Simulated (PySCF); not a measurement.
From one molecule to another.

First species: CH₁₂OSSi₅.
Atom-mapped SMILES: `[CH3:1][O:2][Si@@H:3]1[SiH2:4][SiH2:5][SiH2:6][S:7][SiH2:8]1` (hydrogens: H9, H10, H11 on C1; H12 on Si3; H13, H14 on Si4; H15, H16 on Si5; H17, H18 on Si6; H19, H20 on Si8)

Second species: CH12OSSi5.
Structure used (GFN2-xTB), in Å, numbered top down from 1:
```xyz
20
CH12OSSi5 angstrom
C      2.2763    2.5897    0.1624
S      0.5204    2.1276    0.2458
Si     0.6962    0.2986    1.4153
Si     1.8275   -1.3799    0.1674
Si    -0.1755   -2.6369    0.1131
Si    -1.2773   -0.9882    1.3843
O     -2.5143   -0.3086    0.5722
Si    -3.1656    0.5086   -0.6672
H      2.6636    2.7347    1.1667
H      2.8345    1.8106   -0.3492
H      2.3325    3.5191   -0.3949
H      1.2913    0.8109    2.6628
H      2.4145   -0.9661   -1.1180
H      2.9845   -1.9881    0.8429
H     -0.6861   -2.9716   -1.2252
H     -0.0708   -3.9604    0.7498
H     -1.9416   -1.2872    2.6585
H     -3.0813   -0.3744   -1.8316
H     -2.3908    1.7285   -0.8535
H     -4.5432    0.7437   -0.2473
```

Levels: PBE0/pcSseg-1 for HOMO energy, LUMO energy and HOMO–LUMO gap. Geometries: GFN2-xTB. All species are isolated and taken at one optimised geometry, non-relativistic unless stated; the electronic structure was computed with PySCF and density fitting.

Dipoles, sizes and rotational constants follow the conformer. The torsions of the flexible species, by atom-mapped SMILES:
- `[CH3:1][S:2][Si@@H:3]1[SiH2:4][SiH2:5][Si@@H:6]1[O:7][SiH3:8]`: C1–S2–Si3–Si4 -67°, Si5–Si6–O7–Si8 -59°

The conformers of `CO[Si@@H]1[SiH2][SiH2][SiH2]S[SiH2]1` aren't listed.

Values for the first species:

| Quantity | Value |
| --- | --- |
| HOMO energy | -6.87 eV |
| LUMO energy | -1.22 eV |
| HOMO–LUMO gap | 5.65 eV |

Problem. Estimate the same properties for the second species, and the change in each.

Solution. 
```
     property     first    second  second less first
  HOMO energy  -6.87 eV  -6.64 eV           +0.23 eV
  LUMO energy  -1.22 eV  -2.05 eV           -0.83 eV
HOMO–LUMO gap   5.65 eV   4.59 eV           -1.06 eV
```

Of two timed runs behind this (PBE0/pcSseg-1 NMR shielding; inputs of 20 atoms), the shorter needed 1.7 min of wall time and the longer 2 min, on one thread of Arm Neoverse N1. The hosts were shared, so the times are rough.
